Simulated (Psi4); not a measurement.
C$_{5}$H$_{11}$N$_{2}$, doublet, geometry from GFN2-xTB, with bond 10-1 at 1.3 times its length; Psi4 with B3LYP/6-31G.

Here is a job for Psi4.
```
memory 2 GB

molecule mol {
0 2
  C     2.520539    0.337923   -0.063675
  C     1.010948    0.516751    0.029626
  N     0.488184    1.603192   -0.267586
  N     0.369249   -0.604476    0.519352
  C    -1.058819   -0.783437    0.312340
  C    -1.782389    0.489864    0.719845
  C    -1.367708   -1.150698   -1.142740
  H     2.901027    0.012793    0.902391
  H     2.751014   -0.412367   -0.818531
  H     3.124423    1.561840   -0.423188
  H     0.910428   -1.456484    0.478100
  H    -1.361188   -1.613036    0.965804
  H    -1.253016    1.324463    0.223330
  H    -1.723173    0.647767    1.793186
  H    -2.820469    0.475924    0.403329
  H    -2.430218   -1.338764   -1.269711
  H    -1.076277   -0.328770   -1.793030
  H    -0.820650   -2.044358   -1.439379
}

set basis 6-31g
set reference uks
set scf_type cd

energy('b3lyp')
print_variables()
```

**Question.** What does Psi4 print? Leave out banner, timings and long lists.

**Answer.** 
```
   => Loading Basis Set <=

    Name: 6-31G
    Role: ORBITAL
    Keyword: BASIS

         ---------------------------------------------------------
                                   SCF
               by Justin Turney, Rob Parrish, Andy Simmonett
                          and Daniel G. A. Smith
                              UKS Reference
         ---------------------------------------------------------

  ==> Geometry <==

    Molecular point group: c1
    Full point group: C1

    Geometry (in Angstrom), charge = 0, multiplicity = 2:

       Center              X                  Y                   Z               Mass
    ------------   -----------------  -----------------  -----------------  -----------------
         C            2.499695986289     0.300441502293    -0.071797740376    12.000000000000
         C            0.990104986289     0.479269502293     0.021503259624    12.000000000000
         N            0.467340986289     1.565710502293    -0.275708740376    14.003074004430
         N            0.348405986289    -0.641957497707     0.511229259624    14.003074004430
         C           -1.079662013711    -0.820918497707     0.304217259624    12.000000000000
         C           -1.803232013711     0.452382502293     0.711722259624    12.000000000000
         C           -1.388551013711    -1.188179497707    -1.150862740376    12.000000000000
         H            2.880183986289    -0.024688497707     0.894268259624     1.007825032230
         H            2.730170986289    -0.449848497707    -0.826653740376     1.007825032230
         H            3.103579986289     1.524358502293    -0.431310740376     1.007825032230
         H            0.889584986289    -1.493965497707     0.469977259624     1.007825032230
         H           -1.382031013711    -1.650517497707     0.957681259624     1.007825032230
         H           -1.273859013711     1.286981502293     0.215207259624     1.007825032230
         H           -1.744016013711     0.610285502293     1.785063259624     1.007825032230
         H           -2.841312013711     0.438442502293     0.395206259624     1.007825032230
         H           -2.451061013711    -1.376245497707    -1.277833740376     1.007825032230
         H           -1.097120013711    -0.366251497707    -1.801152740376     1.007825032230
         H           -0.841493013711    -2.081839497707    -1.447501740376     1.007825032230

  Running in c1 symmetry.

[...]
      Ntotal   =   55.0001761533 ; deviation = 1.762e-04

   @Spin Contamination Metric:   7.587090190E-03
   @S^2 Expected:                7.500000000E-01
   @S^2 Observed:                7.575870902E-01
   @S   Expected:                5.000000000E-01
   @S   Observed:                5.000000000E-01

    Orbital Energies [Eh]
    ---------------------

    Alpha Occupied:

[...]
      28A     -0.226101

    Alpha Virtual:

[...]
    Beta Occupied:

[...]
    Beta Virtual:

[...]
      85A      1.712805

    Final Occupation by Irrep:
              A
    DOCC [    27 ]
    SOCC [     1 ]
    NA   [    28 ]
    NB   [    27 ]

  @UKS Final Energy:  -306.47261217207648

   => Energetics <=

    Nuclear Repulsion Energy =            313.2726561596220449
    One-Electron Energy =               -1033.3254028689530060
    Two-Electron Energy =                 450.0273236747077021
    DFT Exchange-Correlation Energy =     -36.4471891374533001
    Empirical Dispersion Energy =           0.0000000000000000
    VV10 Nonlocal Energy =                  0.0000000000000000
    Total Energy =                       -306.4726121720764809

  UHF NO Occupations:
  HONO-2 :   26  A 1.9994715
  HONO-1 :   27  A 1.9973716
  HONO-0 :   28  A 1.0000000
  LUNO+0 :   29  A 0.0026284
  LUNO+1 :   30  A 0.0005285
  LUNO+2 :   31  A 0.0003671
  LUNO+3 :   32  A 0.0001136

Computation Completed

Properties will be evaluated at   0.000000,   0.000000,   0.000000 [a0]

Properties computed using the SCF density matrix

 Multipole Moments:

 ------------------------------------------------------------------------------------
     Multipole            Electronic (a.u.)      Nuclear  (a.u.)        Total (a.u.)
 ------------------------------------------------------------------------------------

 L = 1.  Multiply by 2.5417464519 to convert [e a0] to [Debye]
 Dipole X            :          2.2028027           -1.9029689            0.2998339
 Dipole Y            :          1.9690980           -3.3619066           -1.3928086
 Dipole Z            :          1.0678197           -1.0010101            0.0668096
 Magnitude           :                                                    1.4262818

 ------------------------------------------------------------------------------------

  Variable Map:
  ----------------------------------------------------------------------------
[...]
  Array Variable Map:
  ----------------------------------------------------------------------------
[...]
[...]
```
